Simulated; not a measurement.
Species: Ne4+. Configuration: [He] 2s2 2p2.

Method: Dirac Kohn-Sham, Wu-Cohen GGA, spin-unpolarised, spherical densities, point nucleus; open shells fill j = l - 1/2 first; computed with a radial shooting solver on a logarithmic mesh with Libxc functionals.

Energy parts (eV):
part                     energy
total                 -3278.787
kinetic                3282.835
electron-nucleus      -7278.664
Hartree                 970.404
exchange-correlation   -253.362

Orbitals (lengths in bohr, moments of r in powers of bohr; r(max) is where P^2 peaks):
orbital  occ.  eigenvalue (eV)  r(max)     <r^4>  small-component weight
1s1/2       2        -951.2818  0.1027  0.002921                1.23e-03
2s1/2       2        -130.7841  0.6308    0.8342                1.93e-04
2p1/2       2        -109.2758  0.5368    0.7682                1.79e-04
2p3/2       0        -109.0995  0.5378    0.7725                1.78e-04

The highest occupied level is 2p1/2 at -109.28 eV. The density falls to 0.001 e/bohr^3 at r = 2.01 bohr. Summed over all electrons, <r^2> = 2.673 bohr^2, which gives a Langevin (diamagnetic) susceptibility term of -2.12 x 10^-6 cm^3/mol. For comparison, the ionisation energy in NIST's Atomic Spectra Database is 126.25 eV (measured). In exact Kohn-Sham theory the highest level is minus the ionisation energy, but local and semilocal functionals leave it too shallow, through self-interaction and a potential that decays too fast; potentials with the right tail come closer.

Beside tabulated values, note that spin-unpolarised runs miss the spin-polarisation part of the exchange energy of open shells.

Timing: the calculation behind this needed 0.06 s of wall time on one thread of Arm Neoverse N1. The host was shared with other jobs.
